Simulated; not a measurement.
Reactions of CH₆MgOSSi (`C[S][Mg][O][SiH3]`).

Isolated molecules relaxed with PBE0-D4/def2-TZVP; ΔE leaves out vibrations. CCSD(T)/CBS adds triple-zeta CCSD(T) − MP2 to the extrapolated MP2 energy (def2 sets, frozen cores). This one scheme is used for every species. DFT in def2-TZVPP. B3LYP here is the variant with VWN-RPA as its local correlation; programs differ in this. Elements past krypton have def2 core potentials. For Br, Mg, Se, Te outer-core shells are correlated without core-valence functions, which leaves a few kJ/mol of doubt a bond. Scalar relativity is left out up to krypton. Each species was taken in one conformer, which may not be the lowest. Close contacts that the SMILES don't draw, and that count in the energies: Br···B 2.32 Å in `BCBr`; Br···B 2.29 Å in `[SiH3]BCBr`.

| reaction | PBE-D4 (kJ/mol) | B3LYP-D4 (kJ/mol) | CCSD(T)/CBS(def2) (kJ/mol) |
| --- | --- | --- | --- |
| `C[S][Mg][O][SiH3]` + `NC(F)[SiH3]` → `C[SiH2]C(N)F` + `[SiH3][O][Mg][SH]` | -73 | -74 | -77 |
| `C[S][Mg][O][SiH3]` + `B[SiH2]CS` → `B[SiH2]CS[SiH3]` + `C[S][Mg][OH]` | 51 | 66 | 69 |
| `C[S][Mg][O][SiH3]` + `[SiH3]N[SiH3]` → `[SiH3][O][Mg][N]([SiH3])[SiH3]` + CH₃SH | 23 | 21 | 13 |
| `C[S][Mg][O][SiH3]` + CH₃OH → `C[O][Mg][O][SiH3]` + CH₃SH | 4 | -5 | -5 |
| `C[S][Mg][O][SiH3]` + `O[SiH2][SeH]` → `O[SiH2][Se][SiH3]` + `C[S][Mg][OH]` | 41 | 56 | 56 |
| `C[S][Mg][O][SiH3]` + `O[Si]O[SiH3]` → `[SiH3]O[Si]O[SiH3]` + `C[S][Mg][OH]` | 27 | 24 | 29 |
| `C[S][Mg][O][SiH3]` + `C#CC=C` → `C#CC(=C)[SiH3]` + `C[S][Mg][OH]` | 106 | 119 | 122 |
| `C[S][Mg][O][SiH3]` + `NC[SiH2]S` → `NC[SiH2]S[SiH3]` + `C[S][Mg][OH]` | 40 | 57 | 60 |
| `C[S][Mg][O][SiH3]` + `BCBr` → `[SiH3]BCBr` + `C[S][Mg][OH]` | 109 | 132 | 134 |
| `C[S][Mg][O][SiH3]` + `OC(=S)[TeH]` → `COC(=S)[TeH]` + `[SiH3][O][Mg][SH]` | 4 | 1 | 5 |

Largest T1 diagnostic: 0.016, for `OC(=S)[TeH]`.

Wall times of runs on species here (6 to 15 atoms): PBE-D4/def2-TZVPP single point (24 runs), 0.4 to 5 s each on 2 to 4 threads, plus one NVIDIA H100 GPU for 2 of the runs; PBE0-D4/def2-TZVP vibrational analysis (18 runs), 7.5 s to 3.8 min each on 2 to 4 threads, plus one NVIDIA H100 GPU for 2 of the runs. They ran on various AMD EPYC, Arm Neoverse and Intel Xeon processors (where recorded). Some hosts and some GPUs were shared, and the program was a development build.
